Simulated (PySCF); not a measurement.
Spectra and structures to be paired. Computed, not measured: TDDFT wB97X-D/def2-SVPD, vertical, gas phase, core orbitals frozen in the response in PySCF. Geometries: PBE0-D3(BJ)/def2-SVP; one conformer of each isolated species. Triplets are in the Tamm–Dancoff approximation. Atoms past krypton carry core potentials; spin–orbit coupling is left out.

A. `C1C[C@H](F)[Se]1`
B. `[BH3-][N+](C)(C)C/C=N/C`
C. `FC(F)(F)C/C=N/[SiH3]`
D. `Cn1cc[n+](C)[c-]1->[Cu][I]`
E. `[CH3][SnH2][Cl]`

Lowest singlet levels (six at most, fewer where fewer were computed) with oscillator strengths:

1. 4.00 eV (f 0.000); 5.92 eV (f 0.025); 6.33 eV (f 0.050); 6.48 eV (f 0.053); 6.80 eV (f 0.049); 7.39 eV (f 0.028); T1 3.56 eV
2. 4.34 eV (f 0.000); 6.96 eV (f 0.024); 7.62 eV (f 0.505); 7.83 eV (f 0.007); 7.90 eV (f 0.000); 7.96 eV (f 0.006); T1 3.78 eV
3. 4.77 eV (f 0.000); 4.85 eV (f 0.038); 4.86 eV (f 0.132); 5.38 eV (f 0.043); 5.39 eV (f 0.000); 5.41 eV (f 0.002); T1 4.44 eV
4. 5.02 eV (f 0.001); 6.91 eV (f 0.035); 7.20 eV (f 0.003); 7.62 eV (f 0.199); 7.84 eV (f 0.266); 7.95 eV (f 0.066); T1 4.27 eV
5. 6.49 eV (f 0.022); 6.55 eV (f 0.023); 7.60 eV (f 0.028); 7.80 eV (f 0.002); 7.80 eV (f 0.016); 7.93 eV (f 0.026); T1 6.09 eV

**Question.** Which spectrum belongs to which structure?

**Answer.** 1 = A, 2 = C, 3 = D, 4 = B, 5 = E.
- A: S1 at 4.00 eV, HOMO→LUMO (94%); Löwdin shares by element: HOMO selenium 74%, carbon 17% or more; LUMO selenium 63%, carbon 25% or more; HOMO -8.34 and LUMO 0.86 eV.
- B: S1 at 5.02 eV, HOMO→LUMO (71%), HOMO-2→LUMO (26%); Löwdin shares by element: HOMO nitrogen 37% or more, boron 16%, hydrogen 9% or more, carbon 8% or more (atoms not listed hold the other 30%); LUMO carbon 38% or more, nitrogen 34% or more, hydrogen 5% or more (atoms not listed hold the other 22%); HOMO -9.39 and LUMO 1.18 eV.
- C: S1 at 4.34 eV, HOMO→LUMO (98%); Löwdin shares by element: HOMO nitrogen 58%, carbon 13% or more, silicon 9%, hydrogen 6% or more; LUMO carbon 44% or more, nitrogen 33%, silicon 6% (atoms not listed hold the other 17%); HOMO -9.49 and LUMO 0.61 eV.
- D: S1 at 4.77 eV, HOMO-1→LUMO (81%), HOMO-7→LUMO (14%); for S1 the Löwdin share of copper is 12% in HOMO-1 and 27% in LUMO; HOMO -7.54 and LUMO 0.97 eV.
- E: S1 at 6.49 eV, HOMO→LUMO (89%); Löwdin shares by element: HOMO chlorine 57%, carbon 19%, tin 12%; LUMO tin 43%, chlorine 25%, hydrogen 22% or more; HOMO -10.19 and LUMO 0.93 eV; point group Cs.

Time and hardware: 5 timed runs behind this (TDDFT wB97X-D/def2-SVPD; inputs of 8 to 23 atoms) took 39 s to 25 min of wall time each (median 3.2 min), on one thread of Arm Neoverse V2 or Intel Xeon at 2.5 GHz (where recorded). Some hosts were shared with other jobs, which can slow a run.
